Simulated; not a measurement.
`C[CH](C)[Zn][Cl]` + HBr → `[Cl][Zn][Br]` + `CCC` at 400 K and 1 bar (ligand exchange at a Zn–C bond).

Computed with an electronic-structure code on PBE0-D4/def2-TZVP structures; ΔE is electronic, products minus reactants. CCSD(T)/CBS is the MP2 limit (def2-TZVPP, def2-QZVPP) plus CCSD(T) − MP2 in def2-TZVPP, frozen cores. For Br outer-core shells are correlated without core-valence functions, which leaves a few kJ/mol of doubt a bond. Scalar relativity is left out up to krypton. Each species was taken in one conformer, which may not be the lowest.

```tsv
species	CCSD(T)/CBS energy (Eh)	H − E (kJ/mol)	S (J/(mol·K))
`C[CH](C)[Zn][Cl]`	-2356.58747	281.6	399.9
HBr	-2573.91920	27.6	207.2
`[Cl][Zn][Br]`	-4811.59312	26.0	311.5
`CCC`	-118.98051	294.1	291.8
```

H − E and S are ideal-gas, rigid-rotor, harmonic terms from PBE0-D4/def2-TZVP, for one conformer and one mirror image of each species. 1 Eh = 2625.50 kJ/mol, R = 8.31446 J/(mol·K).

Q: By hand: ΔE, ΔH, ΔS and ΔG.

A: ΔE = (-4811.59312) + (-118.98051) − (-2356.58747) − (-2573.91920) = -0.06696 Eh = -175.8 kJ/mol. Δ(H − E) = 26.0 + 294.1 − 281.6 − 27.6 = 10.9, so ΔH = -164.9 kJ/mol. ΔS = 311.5 + 291.8 − 399.9 − 207.2 = -3.8 J/(mol·K). ΔG = -164.9 − 400 × (-3.8)/1000 = -163.4 kJ/mol.

Q: By hand: the equilibrium constant, and the temperature at which ΔG would vanish if ΔH and ΔS stayed fixed.

A: log₁₀ K = −ΔG/(RT ln 10) = 21.3. ΔG = 0 at ΔH/ΔS = 43395 K, far beyond where these terms or the molecules hold.

The number of gas molecules stays the same, so ΔS is small and ΔH decides. A doubt of 5 kJ/mol in ΔE shifts log₁₀ K by 0.7 here. Other conformers and mirror images would add mixing entropy, several J/(mol·K) or more a flexible species. These are equilibria of isolated gas molecules and say nothing of rates. Largest T1 diagnostic: 0.012 (customary marks: 0.02 for closed shells, 0.045 for open ones).

Wall times of runs on species here (2 to 12 atoms): PBE0-D4/def2-TZVPP single point (4 runs), 0.5 to 3.6 s each on 2 to 4 threads; PBE0-D4/def2-TZVP relaxation (4 runs), 2.5 to 24 s each on 2 to 4 threads; MP2/def2-QZVPP single point, 22 s on 2 threads; PBE0-D4/def2-TZVP vibrational analysis (4 runs), 3.5 s to 3.1 min each on 2 to 4 threads. They ran on various AMD EPYC, Arm Neoverse and Intel Xeon processors (where recorded). Some hosts were shared with other jobs. The program was a development build.
